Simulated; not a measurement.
Several starts with the same atoms were relaxed. Cl2H4Si2, drawn as Cl[SiH2][SiH2]Cl. Multiplicity 1 throughout.

Start A:

```xyz
8

Cl     2.0411     1.1415    -1.0703
Si     1.0859    -0.2238     0.1971
Si    -1.1261     0.0089     0.0015
Cl    -1.5440     1.5187    -1.3873
H      1.4828     0.0375     1.5885
H      1.4692    -1.5933    -0.1765
H     -1.7110    -1.2586    -0.4604
H     -1.6979     0.3693     1.3073
```
Charge 0, spin multiplicity 1.

Level of theory: PBE/def2-TZVP, restricted as run.

```csv
,start,first stationary point,final structure,point group; torsions Cl1-Si2-Si3-Cl4 (°),ΔE (kcal/mol)
A,torsions set: Cl1-Si2-Si3-Cl4 = 0 deg,"first-order saddle (C2v; mode on H; against the end: another conformation, Cl–Si–Si–Cl torsions 0° against 64°)",same bonds,C2; -64,0.5
B,torsions set: Cl1-Si2-Si3-Cl4 = 180 deg,minimum,same bonds,C2h; 180,0.0
C,force-field geometry of the drawing,minimum,same bonds,C2; -64,0.5
D,torsions set: Cl1-Si2-Si3-Cl4 = 120 deg,minimum,same bonds,C2h; -180,0.0
E,torsions set: Cl1-Si2-Si3-Cl4 = 60 deg,minimum,same bonds,C2; 61,0.5
```

A symmetric start tends to keep its symmetry and may stop on a saddle point; such points were followed down their imaginary modes. ΔE is the electronic energy of the final structure above the lowest one found. Bonds are judged by distance (1.2 times the sum of covalent radii, 1.32 for bridging hydrogen, 1.5 where pieces are held stiffly; atoms across a flat four-ring of two O, N, S or halogen bridges, and doubly bridged s-block atoms, are not joined). A few starts can't show that the lowest structure is among them.
